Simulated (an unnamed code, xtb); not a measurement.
Constitutional and geometric isomers with formula C3H6S. Isolated molecules, 0 K electronic values unless said otherwise. One relaxed conformer stands for each flexible species; it need not be the lowest. Strings in code marks are SMILES.

Quantity: electronic energy of isomers of C3H6S relative to `CC(C)=S`, in eV. The restricted reference of `CC(C)=S` and `CCC=S` is unstable towards unrestricted orbitals.

Level 1: frozen-core MP2/cc-pVTZ // PBE0-D3(BJ)/def2-TZVP (unnamed code)
Level 2: HF/cc-pVTZ // PBE0-D3(BJ)/def2-TZVP (unnamed code)
Level 3: GFN2-xTB (xtb)

```json
[
 {"species": "`C=C(C)S` (C–C–S–H torsion 0°)", "level 1": "0.220", "level 2": "0.180", "level 3": "0.278"},
 {"species": "`SC1CC1` (H–S–C–C torsion 37°)", "level 1": "0.65", "level 2": "0.73", "level 3": "0.336"},
 {"species": "`C=CCS` (C–C–C–S torsion -119°, C–C–S–H torsion 57°)", "level 1": "0.390", "level 2": "0.237", "level 3": "0.54"},
 {"species": "`C/C=C\\S` (C–C–S–H torsion 0°)", "level 1": "0.299", "level 2": "0.273", "level 3": "0.333"},
 {"species": "`C/C=C/S` (C–C–S–H torsion 0°)", "level 1": "0.302", "level 2": "0.213", "level 3": "0.262"},
 {"species": "`C1CSC1`", "level 1": "0.263", "level 2": "0.357", "level 3": "-0.012"},
 {"species": "`CCC=S` (C–C–C–S torsion 120°)", "level 1": "0.236", "level 2": "0.207", "level 3": "0.323"}
]
```
